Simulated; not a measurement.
Saddle point of CH4BCl3, singlet (CH₃BCl₂ ([CH3][B]([Cl])[Cl]) + HCl → BCl₃ ([Cl][B]([Cl])[Cl]) + CH₄; bonds formed: B1–Cl6, C2–H5; bonds broken: B1–C2, H5–Cl6), PBE0-D4/def2-TZVP structure:

B1  (-0.265, -0.764, 0.170)
C2  (-0.059, 0.892, -0.252)
Cl3  (-0.747, -1.724, -1.243)
Cl4  (-1.177, -0.924, 1.684)
H5  (0.970, 0.032, 0.133)
Cl6  (1.748, -1.232, 0.593)
H7  (-1.129, 1.008, -0.442)
H8  (0.457, 1.121, -1.186)
H9  (0.201, 1.593, 0.543)
(Å)

Energies are electronic, without zero-point energy. Barriers and step energies count from the start structure reached by relaxing down the imaginary mode; all methods use the PBE0-D4 structures, on which another method's saddle can fall below an end. Basis: def2-TZVPP, with def2-QZVPP for the basis limit; cores frozen in the correlated methods. B3LYP uses VWN-RPA correlation. Extrapolation: Hartree–Fock as exp(−7.88 √X), correlation as X^−2.97.

```tsv
method	barrier (kJ/mol)	step energy (kJ/mol)
SPW92	74.0	-57.7
PBE-D4	109.5	-64.6
BLYP-D4	138.0	-65.3
r2SCAN-D4	121.8	-66.3
B97M-V	144.7	-65.7
PBE0-D4	124.3	-62.6
B3LYP-D4	148.4	-63.7
r2SCAN0-D4	131.9	-64.1
BHLYP-D4	168.4	-62.3
CAM-B3LYP-D4	153.8	-60.9
wB97X-V	146.2	-61.7
wB97M-V	142.5	-62.0
B2PLYP	?	-65.8
PBE-QIDH	?	-63.9
RPA on PBE	153.0	-63.7
HF	?	-62.9
MP2	133.7	-66.9
CCSD	165.9	-60.7
CCSD(T)	151.4	-62.3
```

Fill in the withheld barriers. (An estimate is asked for; the value comes from the calculation.)

The calculation gives: PBE-QIDH 134.3; HF 230.4; B2PLYP 152.2 kJ/mol. Each is the energy of the saddle less that of the start structure, by the same method.

For comparison, the barrier by CCSD(T) at an estimated basis limit (MP2 extrapolated from triple and quadruple zeta, plus CCSD(T) − MP2 in triple zeta) is 145.9 kJ/mol.

T1 diagnostic: at most 0.011. The end structure is not quite a true minimum (one mode of 48i cm⁻¹).

Hydrogen chloride, the by-product of chloride precursors, can attack films and sites by steps of this kind.

Labels in which every atom is bracketed show which atoms are joined, not bond orders.

For scale, one of the runs: CCSD(T)/def2-TZVPP, 244 basis functions, launched by `dft run in.yaml --threads 4 --pin off --events-out ev --progress --plain --max-ram 9574MiB`. Hardware: 4 CPU threads of an Intel Xeon Platinum 8488C, shared host. Wall time 67 s; peak host memory 4.6 GiB.
